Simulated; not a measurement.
Reactions of CH$_{5}$BClFOSi, SMILES `FCB(Cl)O[SiH3]`.

Isolated molecules relaxed with PBE0-D4/def2-TZVP; ΔE leaves out vibrations. CCSD(T)/CBS is the MP2 limit (def2-TZVPP, def2-QZVPP) plus CCSD(T) − MP2 in def2-TZVPP, frozen cores. This one scheme is used for every species. One conformer a species, not always the lowest.

Order these by ΔE at CCSD(T)/CBS, lowest first. (An estimate is asked.)
A. `FCB(Cl)O[SiH3]` + `C#CO` → `C#COCF` + `[SiH3]OBCl`
B. `FCB(Cl)O[SiH3]` + `[CH3][AlH][OH]` → `[CH3][AlH][O][SiH3]` + `OB(Cl)CF`
C. `FCB(Cl)O[SiH3]` + H–F → `FB(Cl)O[SiH3]` + `CF`
D. `FCB(Cl)O[SiH3]` + `SS` → `FCSS` + `[SiH3]OBCl`
E. `FCB(Cl)O[SiH3]` + `CS[SiH3]` → `CS[SiH2][SiH3]` + `OB(Cl)CF`

C (-31.0 kcal/mol), B (-1.8 kcal/mol), D (+5.8 kcal/mol), A (+12.8 kcal/mol), E (+23.0 kcal/mol).

Largest T1 diagnostic: 0.013, for `C#CO`.

Wall-clock times of runs on species here: PBE0-D4/def2-TZVP vibrational analysis (12 runs), 1.2 s to 3.7 min each. They ran on 2 to 4 threads of Arm Neoverse V2 (where recorded). Some shared hosts; development build.
